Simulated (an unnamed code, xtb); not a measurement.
## Relative energy of two isomers of C3H5Au

Structure a is `C=[C](C)[Au]`, a singlet and structure b is `C/C=[CH]/[Au]`, a singlet. Both are isolated molecules in the gas phase, relaxed with B3LYP-D3(BJ)/def2-SVP.

a (Å):

```json
{"atom": "C", "x (Å)": "-1.9555", "y (Å)": "-1.1032", "z (Å)": "-0.3617"}
{"atom": "C", "x (Å)": "-0.5581", "y (Å)": "-0.5648", "z (Å)": "-0.2698"}
{"atom": "C", "x (Å)": "0.0097", "y (Å)": "-0.0590", "z (Å)": "0.8278"}
{"atom": "Au", "x (Å)": "0.4990", "y (Å)": "-0.6391", "z (Å)": "-1.9789"}
{"atom": "H", "x (Å)": "-2.5522", "y (Å)": "-0.5493", "z (Å)": "-1.1038"}
{"atom": "H", "x (Å)": "-2.4565", "y (Å)": "-1.0217", "z (Å)": "0.6190"}
{"atom": "H", "x (Å)": "-1.9597", "y (Å)": "-2.1617", "z (Å)": "-0.6671"}
{"atom": "H", "x (Å)": "1.0309", "y (Å)": "0.3242", "z (Å)": "0.8570"}
{"atom": "H", "x (Å)": "-0.5668", "y (Å)": "-0.0179", "z (Å)": "1.7620"}
```

b (Å):

```xyz
9

C     0.3289    0.1193    0.3330
C    -1.1578    0.2412    0.1399
C    -1.8346   -0.3927   -0.8225
Au   -3.8003   -0.2493   -1.1005
H     0.5634   -0.2704    1.3389
H     0.7843   -0.5515   -0.4112
H     0.8172    1.1061    0.2534
H    -1.6839    0.8941    0.8450
H    -1.3427   -1.0537   -1.5460
```

Q: Which of the two would you expect CCSD(T)/def2-TZVP electronic energies to favour?

A: Structure a; the calculation gives E(b) − E(a) = +5.45 kJ/mol.

The same difference at several levels:

| level | geometry | E(b) − E(a) (kJ/mol) | departure from the last row (kJ/mol) | job, with rough time for the two |
| --- | --- | --- | --- | --- |
| GFN2-xTB | GFN2-xTB | −1.85 | −7.30 | optimisation |
| r2SCAN-D4/def2-SVP | GFN2-xTB | +2.45 | −3.00 | single point, 8.1 s |
| B3LYP-D3(BJ)/def2-SVP | B3LYP-D3(BJ)/def2-SVP | +3.03 | −2.43 | optimisation, 80 s |
| HF/def2-TZVP | B3LYP-D3(BJ)/def2-SVP | −4.66 | −10.11 | part of the CCSD(T) run |
| MP2/def2-TZVP | B3LYP-D3(BJ)/def2-SVP | +7.97 | +2.52 | part of the CCSD(T) run |
| CCSD(T)/def2-TZVP | B3LYP-D3(BJ)/def2-SVP | +5.45 |  | single point, 7.7 min |

As drawn, both hold the same kinds of bond in the same numbers.

HF/def2-TZVP puts the two in the other order. GFN2-xTB finds them nearly level. The largest departure from CCSD(T)/def2-TZVP is that of HF/def2-TZVP, 10.11 kJ/mol.

With harmonic frequencies from B3LYP-D3(BJ)/def2-SVP (ideal gas, rigid rotor, one conformer each, 298.15 K, 1 atm): on the last row, ΔE + ΔZPE = +5.67, ΔH = +6.14, ΔG = +5.36 kJ/mol.

The T1 diagnostic of structures a and b is large, so the coupled-cluster value is less sure. The correlated steps freeze 3 core orbitals; the last core shell of Au is correlated, in a basis made for valence electrons. Atoms past krypton carry core potentials in the def2 sets and no spin–orbit term is included. Run with the unnamed code, xtb 6.7.1; the last row on 2 threads of AMD EPYC (Zen 3) on a shared host.
